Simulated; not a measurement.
Reactions of BClH9NSi3, SMILES `BN([SiH2][SiH3])[SiH2]Cl`.

Gas-phase electronic energies from the program, PBE0-D4/def2-TZVP geometries. CBS: MP2 limit from def2 TZ/QZ plus the TZ coupled-cluster correction, frozen cores. This one scheme is used for every species. DFT in def2-TZVPP. Each species was taken in one conformer, which may not be the lowest.

```
                                                                                 reaction  PBE0-D4 (kJ/mol)  ωB97X-V (kJ/mol)  CCSD/CBS(def2) (kJ/mol)  MP2/CBS(def2) (kJ/mol)  CCSD(T)/CBS(def2) (kJ/mol)
`BN([SiH2][SiH3])[SiH2]Cl` + `C[Si](O)(O)Cl` → `O[Si](O)(Cl)C[SiH2]Cl` + `BN[SiH2][SiH3]`                35                38                       42                      43                          41
                    `BN([SiH2][SiH3])[SiH2]Cl` + CH₃NH₂ → `CN[SiH2][SiH3]` + `BN[SiH2]Cl`                -2                -3                       -1                       2                           1
              `BN([SiH2][SiH3])[SiH2]Cl` + `B1CN1` → `[SiH3]B1CN1` + `BN([SiH3])[SiH2]Cl`                 6                 2                        0                       0                           1
       `BN([SiH2][SiH3])[SiH2]Cl` + `[AlH2][SH]` → `B[S][AlH2]` + `[SiH3][SiH2]N[SiH2]Cl`                38                41                       42                      40                          41
```

Largest T1 diagnostic: 0.014, for `[SiH3]B1CN1`.

Wall times of runs on species here (5 to 15 atoms): PBE0-D4/def2-TZVPP single point (13 runs), 1.1 to 8 s each on 2 to 4 threads, plus one NVIDIA H100 GPU for 2 of the runs; PBE0-D4/def2-TZVP vibrational analysis (11 runs), 25 s to 6.3 min each on 2 to 4 threads. They ran on various AMD EPYC, Arm Neoverse and Intel Xeon processors (where recorded). Some hosts and some GPUs were shared with other jobs. The program was a development build.
